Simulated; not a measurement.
Kinetic energies: the exact non-interacting value of the Kohn-Sham orbitals and orbital-free approximations, in hartree. Species: Ac3+ [Rn]; Ba [Xe] 6s2; Eu2+ [Xe] 4f7; Cs48+ [He] 2s2 2p3; Li2+ 1s1. Method: non-relativistic Kohn-Sham, PBE, spin-polarised, spherical densities, point nucleus; computed with a radial shooting solver on a logarithmic mesh with Libxc functionals. Every spin shell is full or empty, so the densities are truly spherical. Functionals are evaluated on that one density, not self-consistently.

\begin{tabular}{lrrrrr}
functional & Ac3+ & Ba & Eu2+ & Cs48+ & Li2+ \\ \hline
exact & 23720.0 & 7883.04 & 10422.7 & 4680.47 & 4.48115 \\
Thomas-Fermi & 22666 & 7476.8 & 9900.1 & 4309.5 & 4.1012 \\
von Weizsacker & 8101.5 & 3157.3 & 4012.5 & 3151.1 & 4.4812 \\
TF + vW & 30767 & 10634 & 13913 & 7460.6 & 8.5824 \\
TF + vW/5 & 24286 & 8108.3 & 10703 & 4939.7 & 4.9974 \\
LC94 & 23730 & 7885.8 & 10422 & 4678.8 & 4.5772 \\
APBEK & 23735 & 7889.5 & 10426 & 4681.0 & 4.5706 \\
revAPBEK & 23765 & 7902.7 & 10442 & 4703.2 & 4.6106 \\
Perdew 92 & 23568 & 7828.3 & 10347 & 4660.3 & 4.6001 \\
LKT & 27349 & 9328.9 & 12245 & 6367.3 & 7.2780 \\
PG1 & 26546 & 9016.1 & 11847 & 6092.4 & 6.9486 \\
DePristo-Kress & 23676 & 7871.9 & 10402 & 4658.8 & 4.6035 \\
Ernzerhof & 23613 & 7848.0 & 10371 & 4717.6 & 4.7719 \\
\end{tabular}

Timing: 5 timed runs behind this took 0.05 to 0.29 s of wall time each (median 0.25 s), on one thread of Arm Neoverse V2. The hosts were shared with other jobs, which can slow a run.
